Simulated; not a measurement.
Reaction (formal exchange of groups at a B–C bond): `C#CBF` + `S=COCS` → `FBOCS` + `C#CC=S`

Isolated molecules relaxed with PBE0-D4/def2-TZVP; ΔE leaves out vibrations. CCSD(T)/CBS adds triple-zeta CCSD(T) − MP2 to the extrapolated MP2 energy (def2 sets, frozen cores). Functionals use def2-TZVPP. B3LYP here is the variant with VWN-RPA as its local correlation; programs differ in this. Each species was taken in one conformer, which may not be the lowest.

```json
{"level": "r2SCAN-D4", "ΔE (eV)": "-1.06"}
{"level": "ωB97M-V", "ΔE (eV)": "-1.06"}
{"level": "B2PLYP", "ΔE (eV)": "-1.10"}
{"level": "r2SCAN", "ΔE (eV)": "-1.06"}
{"level": "B3LYP", "ΔE (eV)": "-1.11"}
{"level": "MP2/def2-TZVPP", "ΔE (eV)": "-1.14"}
{"level": "CCSD(T)/def2-TZVPP", "ΔE (eV)": "-1.11"}
{"level": "SCS-MP2/def2-QZVPP", "ΔE (eV)": "-1.13"}
```

Q: What does CCSD(T)/CBS give? (Best estimate.)

A: The calculation gave: -1.11 eV. The listed levels differ from it by 0.05, 0.05, 0.01, 0.05, 0.00, -0.03, 0.00, -0.02 eV.

Largest T1 diagnostic among the species: 0.016.

From PBE to PBE0 (25 % exact exchange), in def2-TZVPP and without D4, ΔE moves by −0.04 eV.

CCSD(T)/CBS has its own doubt, a few kJ/mol and more with outer-core shells, so smaller differences from it don't rank the levels.

Wall-clock times of runs on species here (6 to 9 atoms): PBE0-D4/def2-TZVPP single point (4 runs), 1.3 to 6 s each on 2 to 4 threads; PBE0-D4/def2-TZVP vibrational analysis (3 runs), 37 s to 5.4 min each on 2 threads. They ran on various Arm Neoverse and Intel Xeon processors (where recorded). Some hosts were shared, so the times are rough. The program was a development build.
